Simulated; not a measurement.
Species: Cf2+. Configuration: [Rn] 5f7.5 7s1.5 7p1 (fractional occupations, a model configuration).

Calculated with a radial shooting solver on a logarithmic mesh with Libxc functionals: scalar-relativistic Kohn-Sham, PBE, spin-unpolarised, spherical densities, finite nucleus; Fermi nuclear charge, rms radius 5.84 fm (estimated from 0.836 A^(1/3) + 0.57 fm).

Energy parts (eV):
total: -895560.37
kinetic: 1082562.71
electron-nucleus: -2290930.22
Hartree: 327184.50
exchange-correlation: -14377.36

Orbitals (lengths in bohr, moments of r in powers of bohr; <r^-3> diverges for s and p1/2; r(90%) holds 90 % of the orbital's charge):
orbital,occ.,eigenvalue (eV),r(90%),<r^2>,<r^-3>
1s,2,-135520.1,0.0231,0.0002180,-
2s,2,-26002.29,0.0815,0.003227,-
2p,6,-21102.54,0.0809,0.002992,62450
3s,2,-6722.550,0.198,0.02069,-
3p,6,-5381.915,0.210,0.02278,15530
3d,10,-4327.933,0.198,0.01908,1622
4s,2,-1799.750,0.413,0.09418,-
4p,6,-1362.803,0.453,0.1119,4224
4d,10,-961.4971,0.479,0.1211,407.3
4f,14,-550.5923,0.485,0.1158,93.41
5s,2,-436.3314,0.829,0.3875,-
5p,6,-296.9186,0.944,0.4969,1075
5d,10,-160.5267,1.11,0.6689,87.26
6s,2,-85.9216,1.79,1.785,-
6p,6,-51.1620,2.22,2.687,187.1
5f,7.5,-35.3558,1.67,1.365,11.17
7s,1.5,-20.5241,4.20,9.805,-
7p,1,-13.5948,5.35,15.84,28.33

The highest occupied level is 7p at -13.595 eV. Summed over all electrons, <r^2> = 75.00 bohr^2, which gives a Langevin (diamagnetic) susceptibility term of -59.4 x 10^-6 cm^3/mol. The density falls to 0.001 e/bohr^3 at r = 4.80 bohr. The electron density at the nucleus is 1.149e+07 e/bohr^3 (large components only).

The run behind this took 0.26 s (wall time) on one thread (processor not recorded).
